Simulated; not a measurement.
Reaction (ligand exchange at the Al–C bond): `C[CH](C)[Al]([Cl])[Cl]` + H₂S → `[SH][Al]([Cl])[Cl]` + `CCC`

Gas-phase electronic energies from the program, PBE0-D4/def2-TZVP geometries. CBS: MP2 limit from def2 TZ/QZ plus the TZ coupled-cluster correction, frozen cores. This one scheme is used for every species. DFT in def2-TZVPP. Each species was taken in one conformer, which may not be the lowest.

(1) Is it downhill or uphill in electronic energy at CCSD(T)/CBS, and by how much? (Best estimate.)

(2) What do these levels give: r2SCAN-D4, PBE, HF/def2-SVP, MP2/def2-SVP, CCSD/def2-SVP, SCS-MP2/def2-QZVPP? (Estimate.)

Largest T1 diagnostic among the species: 0.009.

Results:

(1) The program gave: Downhill: ΔE = -126.2 kJ/mol.

(2) Computed: r2SCAN-D4 -129.4, PBE -125.2, HF/def2-SVP -136.7, MP2/def2-SVP -125.2, CCSD/def2-SVP -124.6, SCS-MP2/def2-QZVPP -128.0 kJ/mol.

Leaving LDA and LC-ωPBE aside and taking each functional with its dispersion term where it has one, the values, not all of them listed here, spread over 12.1 kJ/mol, from B97M-V to BLYP-D4. LDA lies +6.2 kJ/mol from PBE without D4. From BLYP to BHLYP (50 % exact exchange), in def2-TZVPP and without D4, ΔE moves by −7.3 kJ/mol. In def2-TZVPP, CCSD(T) changes the Hartree–Fock value by +17.6 kJ/mol (the triples alone add +1.9 kJ/mol) and MP2 changes it by +15.1 kJ/mol.

Wall-clock times of runs on species here (3 to 13 atoms): CCSD(T)/def2-SVP single point (4 runs), 0.15 to 13 s each; PBE0-D4/def2-TZVP vibrational analysis (4 runs), 2.9 s to 6 min each. They ran on 2 to 4 threads of Arm Neoverse V2 (where recorded). Some hosts were shared with other jobs. The program was a development build.
